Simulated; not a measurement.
Computed order of ionisation of palladium. At each step one electron was removed from each of the four highest sub-shells of the ion before, moves of one valence electron (up to charge 6) and the configuration listed by NIST were tried, and the lowest configuration was kept. Code: a radial shooting solver on a logarithmic mesh with Libxc functionals. Model: scalar-relativistic Kohn-Sham, BLYP, spin-polarised, spherical densities, finite nucleus; Fermi nuclear charge, rms radius of each element as measured or else 0.836 A^(1/3) + 0.57 fm. Open shells are filled with parallel spins first.

species  lowest configuration found  NIST configuration  margin to the next tried (eV)  IE (eV)  NIST IE (eV)       kind
Pd                        [Kr] 4d10                same                          0.994    8.918         8.337       exp.
Pd+                        [Kr] 4d9                same                          3.403   20.198          19.4  semi-emp.
Pd2+                       [Kr] 4d8                same                          6.321   33.215        32.930  semi-emp.
Pd3+                       [Kr] 4d7                same                          9.604   47.576            46     theory
Pd4+                       [Kr] 4d6                same                         13.167   63.061            61     theory
Pd5+                       [Kr] 4d5                same                         21.834   84.326            84     theory
Pd6+                       [Kr] 4d4                same                         26.605   102.38           101     theory
Pd7+                       [Kr] 4d3                same                         49.800   121.23           120     theory
Pd8+                       [Kr] 4d2                same                         51.628   140.79           141     theory
Pd9+                       [Kr] 4d1                same                         53.604   160.98           160     theory
Pd10+                          [Kr]                same                         55.779   239.91         238.6  semi-emp.
Pd11+             [Ar] 3d10 4s2 4p5                same                         38.214   262.94           260     theory
Pd12+             [Ar] 3d10 4s2 4p4                same                         38.781   286.14           286     theory
Pd13+             [Ar] 3d10 4s2 4p3                same                         39.329   316.47           311     theory

Reference values: NIST Atomic Spectra Database (exp. = measured, semi-emp. = semi-empirical, theory = theoretical value adopted there). Open shells are spherical and high-spin; term and fine-structure splittings are not resolved.

Cost: 15 timed runs behind this took 0.14 to 2.9 s of wall time each (median 0.16 s), on one thread (processor not recorded).
